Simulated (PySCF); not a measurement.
HIn, charge +1, doublet, at the geometry of the source list (a state made from the parent by changing its charge; the spin is typed, not shown lowest) (core potentials on In); HF/def2-TZVP, TDA (PySCF).

A correct input:

Input for PySCF:
```python
from pyscf import gto, scf, tdscf

mol = gto.M(
    atom='''
In    0.58030000    0.14420000   -0.78290000
H    -0.58030000   -0.14420000    0.78290000
''',
    basis='def2-tzvp',
    ecp={'In': 'def2-tzvp'},
    charge=1,
    spin=1,
    verbose=4,
)

mf = scf.UHF(mol)
mf.kernel()
td = mf.TDA()
td.nstates = 5
td.kernel()
td.analyze(verbose=3)
```

It converges to -189.51947 Eh.

Edit:
```diff
 td.nstates = 5
+td.max_cycle = 1
 td.kernel()
```

Question: What does the program do after this edit?

Answer: td.max_cycle is too small. The run doesn't converge: `TD-SCF states [0, 1, 2, 3, 4] not converged.`.

Edit:
```diff
 ''',
-    basis='def2-tzvp',
-    ecp={'In': 'def2-tzvp'},
+    basis='sto-3g',
     charge=1,
```

Question: What does the program do after this edit?

Answer: A minimal basis was used for excited states. The run ends without an error and gives excitation energies of 4.31, 4.31, 4.91, 7.30, 7.30 eV, where the correct input gives 4.21, 4.21, 4.52, 6.62, 6.62 eV.

Edit:
```diff
 td.nstates = 5
+td.analyze()
 td.kernel()
```

Question: Predict the outcome of the edited job.

Answer: td.analyze() was called ahead of td.kernel(). The run stops with an error: `TypeError: unsupported operand type(s) for *: 'NoneType' and 'float'`.

Edit:
```diff
 td = mf.TDA()
-td.nstates = 5
+td.nstate = 5
 td.kernel()
```

Question: What does the program do after this edit?

Answer: td.nstate is no attribute, so the default of three states ran. The run ends without an error and gives excitation energies of 4.21, 4.21, 4.52 eV, where the correct input gives 4.21, 4.21, 4.52, 6.62, 6.62 eV.
